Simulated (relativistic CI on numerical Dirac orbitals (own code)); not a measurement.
Level scheme of Md LXXIX

Method of calculation: Dirac-Coulomb-Breit CI, orbitals from a KLI potential per configuration, model QED (radiative potential, 1s self-energy scaled to tabulated hydrogen-like ionisation energies), unscaled Slater integrals (own radial code, finite nucleus).

CI space (outside the closed core [Ne]): 3s2.3p6.3d5, 3s2.3p5.3d6, 3s2.3p4.3d7, 3s.3p6.3d6, 3p6.3d7, 3s.3p5.3d7, 3s2.3p6.3d4.4s, 3s2.3p6.3d4.4p, 3s2.3p4.3d6.4s, 3s2.3p6.3d4.4d, 3s2.3p5.3d5.4s, 3s2.3p4.3d6.4p, 3s2.3p6.3d4.4f, 3s2.3p5.3d5.4p, 3s2.3p6.3d3.4s2, 3s.3p5.3d6.4s, 3s2.3p6.3d3.4s.4p, 3s.3p5.3d6.4p, 3s.3p6.3d5.4s, 3s2.3p5.3d4.4s2. Levels of other configurations are missing.

| No. | Configuration | Term | J | E (Ry) | % | Next component (%) | jj configuration (%) |
| --- | --- | --- | --- | --- | --- | --- | --- |
| 41 | 3s2.3p6.3d5 | 2G | 9/2 | 68.896 | 46 | 21 4F | 3d3/2 3d5/2^4 (100) |
| 42 | 3s2.3p6.3d5 | 2D | 5/2 | 69.462 | 52 | 23 2F | 3d3/2 3d5/2^4 (99) |
| 43 | 3s2.3p6.3d5 | 2G | 7/2 | 69.870 | 44 | 37 2F | 3d3/2 3d5/2^4 (100) |
| 44 | 3s2.3p6.3d5 | 2S | 1/2 | 70.506 | 40 | 34 2P | 3d3/2 3d5/2^4 (99) |
| 45 | 3s2.3p6.3d5 | 2D | 3/2 | 72.431 | 72 | 14 2P | 3d3/2 3d5/2^4 (99) |
| 46 | 3p5.3d6(5D) | 6F° | 11/2 | 78.614 | 46 | 20 2H° | 3p3/2^3 3d3/2^3 3d5/2^3 (99) |
| 47 | 3p5.3d6(5D) | 6F° | 9/2 | 78.846 | 37 | 18 4F° | 3p3/2^3 3d3/2^3 3d5/2^3 (99) |
| 48 | 3p5.3d6(3G) | 4H° | 13/2 | 79.012 | 67 | 23 4I° | 3p3/2^3 3d3/2^3 3d5/2^3 (100) |
| 49 | 3p5.3d6(3P) | 4P° | 5/2 | 79.749 | 24 | 17 2F° | 3p3/2^3 3d3/2^3 3d5/2^3 (99) |
| 50 | 3p5.3d6(3H) | 4I° | 15/2 | 79.773 | 64 | 36 2K° | 3p3/2^3 3d3/2^3 3d5/2^3 (100) |
| 51 | 3p5.3d6(3F) | 2D° | 3/2 | 79.781 | 30 | 25 4F° | 3p3/2^3 3d3/2^3 3d5/2^3 (100) |
| 52 | 3p5.3d6(3F) | 4F° | 7/2 | 79.804 | 33 | 20 6D° | 3p3/2^3 3d3/2^3 3d5/2^3 (99) |
| 53 | 3p5.3d6(5D) | 6D° | 9/2 | 79.976 | 22 | 21 4F° | 3p3/2^3 3d3/2^3 3d5/2^3 (99) |
| 54 | 3p5.3d6(3G) | 2F° | 7/2 | 80.209 | 35 | 18 4D° | 3p3/2^3 3d3/2^3 3d5/2^3 (100) |
| 55 | 3p5.3d6(3H) | 2I° | 13/2 | 80.689 | 46 | 43 4H° | 3p3/2^3 3d3/2^3 3d5/2^3 (100) |
| 56 | 3p5.3d6(3P) | 4P° | 1/2 | 80.802 | 34 | 25 4D° | 3p3/2^3 3d3/2^3 3d5/2^3 (99) |
| 57 | 3p5.3d6(3G) | 4G° | 11/2 | 80.872 | 41 | 26 4H° | 3p3/2^3 3d3/2^3 3d5/2^3 (99) |
| 58 | 3p5.3d6(1F) | 2G° | 9/2 | 80.973 | 32 | 28 4F° | 3p3/2^3 3d3/2^3 3d5/2^3 (99) |
| 59 | 3p5.3d6(3D) | 2P° | 3/2 | 81.155 | 25 | 25 4D° | 3p3/2^3 3d3/2^3 3d5/2^3 (99) |
| 60 | 3p5.3d6(3P) | 4D° | 7/2 | 81.439 | 30 | 17 2F° | 3p3/2^3 3d3/2^3 3d5/2^3 (99) |
| 61 | 3p5.3d6(3P) | 4D° | 5/2 | 82.025 | 20 | 17 2F° | 3p3/2^3 3d3/2^3 3d5/2^3 (99) |
| 62 | 3p5.3d6(3F) | 4G° | 9/2 | 82.433 | 36 | 34 2G° | 3p3/2^3 3d3/2^3 3d5/2^3 (100) |
| 63 | 3p5.3d6(5D) | 4D° | 5/2 | 82.584 | 41 | 13 4P° | 3p3/2^3 3d3/2^3 3d5/2^3 (99) |
| 64 | 3p5.3d6(1S) | 2P° | 3/2 | 82.603 | 33 | 26 4D° | 3p3/2^3 3d3/2^3 3d5/2^3 (99) |
| 65 | 3p5.3d6(1G) | 2H° | 11/2 | 83.186 | 58 | 25 4G° | 3p3/2^3 3d3/2^3 3d5/2^3 (99) |
| 66 | 3p5.3d6(1F) | 2F° | 7/2 | 83.277 | 40 | 23 2G° | 3p3/2^3 3d3/2^3 3d5/2^3 (99) |
| 67 | 3p5.3d6(1F) | 2F° | 5/2 | 83.484 | 26 | 20 2D° | 3p3/2^3 3d3/2^3 3d5/2^3 (99) |
| 68 | 3p5.3d6(3P) | 4D° | 7/2 | 83.555 | 24 | 24 2F° | 3p3/2^3 3d3/2^3 3d5/2^3 (99) |
| 69 | 3p5.3d6(3P) | 2D° | 3/2 | 83.744 | 41 | 15 4P° | 3p3/2^3 3d3/2^3 3d5/2^3 (99) |
| 70 | 3p5.3d6(3D) | 4P° | 1/2 | 83.987 | 34 | 27 4D° | 3p3/2^3 3d3/2^3 3d5/2^3 (99) |
| 71 | 3p5.3d6(3F) | 4D° | 5/2 | 83.989 | 29 | 22 4P° | 3p3/2^3 3d3/2^3 3d5/2^3 (99) |
| 72 | 3p5.3d6(3H) | 2H° | 11/2 | 84.359 | 47 | 26 2I° | 3p3/2^3 3d3/2^3 3d5/2^3 (99) |
| 73 | 3p5.3d6(3F) | 2F° | 5/2 | 84.385 | 32 | 23 2D° | 3p3/2^3 3d3/2^3 3d5/2^3 (99) |
| 74 | 3p5.3d6(3G) | 2G° | 9/2 | 84.404 | 32 | 20 4F° | 3p3/2^3 3d3/2^3 3d5/2^3 (100) |
| 75 | 3p5.3d6(3G) | 2F° | 7/2 | 84.501 | 30 | 26 4F° | 3p3/2^3 3d3/2^3 3d5/2^3 (99) |
| 76 | 3p5.3d6(3F) | 4D° | 3/2 | 84.841 | 22 | 19 6P° | 3p3/2^3 3d3/2^3 3d5/2^3 (98) |
| 77 | 3p5.3d6(3F) | 2G° | 7/2 | 85.040 | 32 | 28 2F° | 3p3/2^3 3d3/2^3 3d5/2^3 (99) |
| 78 | 3p5.3d6(3F) | 4D° | 1/2 | 85.214 | 38 | 33 2P° | 3p3/2^3 3d3/2^3 3d5/2^3 (99) |
| 79 | 3p5.3d6(1F) | 2G° | 9/2 | 85.247 | 60 | 17 4G° | 3p3/2^3 3d3/2^3 3d5/2^3 (100) |
| 80 | 3p5.3d6(3D) | 4P° | 3/2 | 85.534 | 32 | 22 2P° | 3p3/2^3 3d3/2^3 3d5/2^3 (99) |
| 81 | 3p5.3d6(3D) | 2D° | 5/2 | 85.858 | 26 | 21 4P° | 3p3/2^3 3d3/2^3 3d5/2^3 (99) |
| 82 | 3p5.3d6(3H) | 2G° | 9/2 | 85.868 | 39 | 29 2H° | 3p3/2^3 3d3/2^3 3d5/2^3 (99) |
| 83 | 3p5.3d6(1D) | 2F° | 7/2 | 86.477 | 35 | 21 4F° | 3p3/2^3 3d3/2^3 3d5/2^3 (99) |
| 84 | 3p5.3d6(1G) | 2F° | 5/2 | 86.654 | 38 | 27 2D° | 3p3/2^3 3d3/2^3 3d5/2^3 (99) |
| 85 | 3p5.3d6(3P) | 2D° | 3/2 | 86.829 | 33 | 24 2P° | 3p3/2^3 3d3/2^3 3d5/2^3 (99) |
| 86 | 3p5.3d6(3F) | 2D° | 3/2 | 87.542 | 57 | 18 4F° | 3p3/2^3 3d3/2^3 3d5/2^3 (99) |
| 87 | 3p5.3d6(1G) | 2F° | 5/2 | 87.803 | 56 | 20 2D° | 3p3/2^3 3d3/2^3 3d5/2^3 (98) |
| 88 | 3p5.3d6(3P) | 2P° | 1/2 | 88.124 | 58 | 34 4D° | 3p3/2^3 3d3/2^3 3d5/2^3 (98) |
| 89 | 3s2.3p6.3d5 | 2D | 5/2 | 91.450 | 33 | 23 2F | 3d5/2^5 (100) |
| 90 | 3p5.3d6(5D) | 6F° | 7/2 | 101.580 | 26 | 23 6D° | 3p3/2^3 3d3/2^2 3d5/2^4 (99) |
| 91 | 3p5.3d6(3F) | 4G° | 11/2 | 101.800 | 33 | 20 6F° | 3p3/2^3 3d3/2^2 3d5/2^4 (99) |
| 92 | 3p5.3d6(3F) | 4F° | 9/2 | 102.323 | 25 | 19 6F° | 3p3/2^3 3d3/2^2 3d5/2^4 (99) |
| 93 | 3p5.3d6(3H) | 4I° | 13/2 | 102.706 | 46 | 41 4H° | 3p3/2^3 3d3/2^2 3d5/2^4 (100) |
| 94 | 3p5.3d6(1S) | 2P° | 3/2 | 102.720 | 26 | 24 6D° | 3p3/2^3 3d3/2^2 3d5/2^4 (99) |
| 95 | 3p5.3d6(1I) | 2K° | 15/2 | 102.929 | 64 | 36 4I° | 3p3/2^3 3d3/2^2 3d5/2^4 (100) |
| 96 | 3p5.3d6(5D) | 4F° | 5/2 | 102.972 | 29 | 16 6D° | 3p3/2^3 3d3/2^2 3d5/2^4 (99) |
| 97 | 3p5.3d6(3D) | 4D° | 7/2 | 103.156 | 21 | 16 4G° | 3p3/2^3 3d3/2^2 3d5/2^4 (100) |
| 98 | 3p5.3d6(3D) | 4P° | 1/2 | 103.376 | 38 | 25 2P° | 3p3/2^3 3d3/2^2 3d5/2^4 (99) |
| 99 | 3p5.3d6(3P) | 4P° | 5/2 | 103.822 | 22 | 17 4F° | 3p3/2^3 3d3/2^2 3d5/2^4 (99) |
| 100 | 3p5.3d6(1G) | 2G° | 9/2 | 103.975 | 38 | 25 2H° | 3p3/2^3 3d3/2^2 3d5/2^4 (99) |
| 101 | 3p5.3d6(3H) | 4G° | 9/2 | 104.049 | 24 | 24 4H° | 3p3/2^3 3d3/2^2 3d5/2^4 (100) |
| 102 | 3p5.3d6(1G) | 2H° | 11/2 | 104.129 | 39 | 26 4H° | 3p3/2^3 3d3/2^2 3d5/2^4 (100) |
| 103 | 3p5.3d6(3D) | 4P° | 3/2 | 104.319 | 22 | 21 4D° | 3p3/2^3 3d3/2^2 3d5/2^4 (99) |
| 104 | 3p5.3d6(3H) | 4G° | 7/2 | 104.342 | 24 | 22 2F° | 3p3/2^3 3d3/2^2 3d5/2^4 (99) |
| 105 | 3p5.3d6(3F) | 2F° | 5/2 | 104.398 | 24 | 23 4D° | 3p3/2^3 3d3/2^2 3d5/2^4 (99) |
| 106 | 3p5.3d6(3F) | 4G° | 11/2 | 104.578 | 30 | 26 2I° | 3p3/2^3 3d3/2^2 3d5/2^4 (99) |
| 107 | 3p5.3d6(3P) | 4D° | 7/2 | 104.655 | 24 | 20 4F° | 3p3/2^3 3d3/2^2 3d5/2^4 (99) |
| 108 | 3p5.3d6(1G) | 2G° | 9/2 | 104.878 | 36 | 20 4G° | 3p3/2^3 3d3/2^2 3d5/2^4 (99) |
| 109 | 3p5.3d6(1I) | 2I° | 13/2 | 104.895 | 59 | 22 4H° | 3p3/2^3 3d3/2^2 3d5/2^4 (100) |
| 110 | 3p5.3d6(1G) | 2F° | 5/2 | 105.705 | 41 | 23 4G° | 3p3/2^3 3d3/2^2 3d5/2^4 (99) |

Energies count from the lowest computed level; ° marks odd parity. Percentages are summed over parent terms; the parents shown are those of the largest component, closed shells are left out there. Filled j subshells are mostly left out of the jj labels.

The mean weight of the leading LS term, summed over parents, in these 70 levels is 37 %, and that of the leading jj configuration (from the same eigenvectors) 99 %, so jj coupling describes them better and the LS labels are nominal.

At this charge energies of transitions that change n are usually good to better than 1 %, and those within a shell (Δn = 0) to a few per cent.

LS names give the leading component of a level, which can be under half, so a name can repeat, a term be missing and a line seem to break the LS rules.

Cost: the run behind this took 17 s on one thread (processor not recorded).
